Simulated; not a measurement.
Species: the thulium ion Tm36+. Configuration: [Ar] 3d10 4s2 4p3 (the NIST ground configuration).

Calculated with a radial shooting solver on a logarithmic mesh with Libxc functionals: Dirac Kohn-Sham, PBEsol, spin-unpolarised, spherical densities, finite nucleus; open shells fill j = l - 1/2 first; Fermi nuclear charge, rms radius 5.2256 fm.

Energy parts (Ry):
total: -25635.2671
kinetic: 28542.8584
electron-nucleus: -59521.6096
Hartree: 5792.0942
exchange-correlation: -448.6101

Orbitals (lengths in bohr, moments of r in powers of bohr; <r^-3> diverges for s and p1/2; r(max) is where P^2 peaks):
orbital,occ.,eigenvalue (Ry),r(max),<1/r>,<r^2>,<r^-3>
1s1/2,2,-4462.745,0.01262,79.04,0.0005489,-
2s1/2,2,-845.6177,0.07206,19.07,0.008440,-
2p1/2,2,-811.7661,0.05400,19.04,0.006074,-
2p3/2,4,-739.6033,0.06031,16.44,0.007282,12850
3s1/2,2,-272.2425,0.2022,7.085,0.05419,-
3p1/2,2,-257.5429,0.1897,7.004,0.04986,-
3p3/2,4,-241.8030,0.2025,6.339,0.05611,2919
3d3/2,4,-217.1148,0.1590,6.222,0.04357,500.7
3d5/2,6,-213.6304,0.1626,6.061,0.04527,436.2
4s1/2,2,-126.4241,0.4345,3.381,0.2193,-
4p1/2,2,-120.2308,0.4308,3.314,0.2183,-
4p3/2,1,-115.2700,0.4513,3.096,0.2374,939.9
4d3/2,0,-105.2468,0.4351,2.982,0.2289,156.9
4d5/2,0,-104.1660,0.4409,2.931,0.2343,136.1
4f5/2,0,-92.78853,0.3677,2.726,0.1992,33.50
4f7/2,0,-92.49732,0.3697,2.709,0.2012,32.57
5s1/2,0,-72.87996,0.7763,1.970,0.6316,-
5p1/2,0,-69.93238,0.7832,1.934,0.6440,-
5p3/2,0,-67.74164,0.8110,1.836,0.6864,418.9

The highest occupied level is 4p3/2 at -1568.3 eV. The electron density at the nucleus is 9.506e+05 e/bohr^3. The density falls to 0.001 e/bohr^3 at r = 1.09 bohr. Summed over all electrons, <r^2> = 2.050 bohr^2, which gives a Langevin (diamagnetic) susceptibility term of -1.62 x 10^-6 cm^3/mol.

Time and hardware: the calculation behind this needed 0.09 s on one thread (processor not recorded).
